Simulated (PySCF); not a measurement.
Ligand exchange on a metal centre used in film growth or etching (Ti OCH3-SH). Gas-phase values, no solvent. One relaxed conformer stands for each flexible species; it need not be the lowest.

Method: PBE-D3(BJ)/def2-TZVP // BP86-D3(BJ)/def2-SVP in PySCF 2.14.0. 

```json
[
 {"species": "0 of 4 OCH3 replaced by SH", "charge on the central atom (Mulliken) (e)": "1.34", "LUMO (eV)": "-1.78", "HOMO (eV)": "-6.02", "coordination number": "4", "mean distance from the central atom to its bonded neighbours (Å)": "1.801"},
 {"species": "2 of 4 OCH3 replaced by SH ([Ti(OCH3)2(SH)2])", "charge on the central atom (Mulliken) (e)": "1.06", "LUMO (eV)": "-2.78", "HOMO (eV)": "-5.79", "coordination number": "4", "mean distance from the central atom to its bonded neighbours (Å)": "2.044"},
 {"species": "3 of 4 OCH3 replaced by SH", "charge on the central atom (Mulliken) (e)": "0.87", "LUMO (eV)": "-3.43", "HOMO (eV)": "-6.26", "coordination number": "4", "mean distance from the central atom to its bonded neighbours (Å)": "2.161"},
 {"species": "4 of 4 OCH3 replaced by SH", "charge on the central atom (Mulliken) (e)": "0.62", "LUMO (eV)": "-3.92", "HOMO (eV)": "-6.72", "coordination number": "4", "mean distance from the central atom to its bonded neighbours (Å)": "2.277"}
]
```
